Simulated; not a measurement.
One change: `O/C=[N]/[ZnH]` becomes `BN=CO`.

PBE0-D4/def2-TZVP geometries, multiplicity 1. Each molecule was computed in one conformer, which needn't be the lowest.

Scalar relativity is left out up to krypton.

| property | `O/C=[N]/[ZnH]` |
| --- | --- |
| HOMO energy (PBE0/def2-TZVPP) / eV | -6.88 |
| LUMO energy (ωB97M-V/def2-TZVPP) / eV | 0.89 |
| HOMO energy (B3LYP/def2-TZVPP) / eV | -6.68 |
| size of the dipole moment (PBE/def2-TZVPP) / D | 0.34 |
| HOMO energy (ωB97M-V/def2-TZVPP) / eV | -9.18 |
| HOMO–LUMO gap (B3LYP/def2-TZVPP) / eV | 5.82 |

(1) Give the same properties after the change, and the shifts. (An estimate is asked.)

## Answers

(1) The program gave:
```json
{"property": "HOMO energy (PBE0/def2-TZVPP) / eV", "`BN=CO`": "-7.82", "shift": "-0.94"}
{"property": "LUMO energy (ωB97M-V/def2-TZVPP) / eV", "`BN=CO`": "1.65", "shift": "0.76"}
{"property": "HOMO energy (B3LYP/def2-TZVPP) / eV", "`BN=CO`": "-7.63", "shift": "-0.95"}
{"property": "size of the dipole moment (PBE/def2-TZVPP) / D", "`BN=CO`": "1.41", "shift": "1.07"}
{"property": "HOMO energy (ωB97M-V/def2-TZVPP) / eV", "`BN=CO`": "-10.05", "shift": "-0.87"}
{"property": "HOMO–LUMO gap (B3LYP/def2-TZVPP) / eV", "`BN=CO`": "7.23", "shift": "1.41"}
```

With PBE0 the HOMO falls by 0.94 eV and the LUMO rises by 0.42 eV, so the gap widens by about 1.36 eV. PBE moves the HOMO by -0.93 eV and ωB97M-V by -0.87 eV. The zero-point energy changes by 40.6 kJ/mol with +3 modes. Dipoles are sizes alone; their direction can turn.

B3LYP here is the variant with VWN-RPA as its local correlation; programs differ in this.

Positive LUMOs are unbound, so they and the gaps depend on the basis.

Wall times of runs on species here (7 to 8 atoms): PBE0-D4/def2-TZVPP single point (2 runs), 2 to 3.5 s each; B97M-V/def2-TZVPP single point (2 runs), 4.6 to 11 s each; wB97M-V/def2-TZVPP single point (2 runs), 7 to 14 s each; PBE0-D4/def2-TZVP relaxation (2 runs), 27 to 36 s each; PBE0-D4/def2-TZVP vibrational analysis (2 runs), 69 s to 2 min each. They ran on 2 threads of Arm Neoverse N1 or Intel Xeon 6975P-C. The hosts were shared, so the times are rough. The program was a development build.
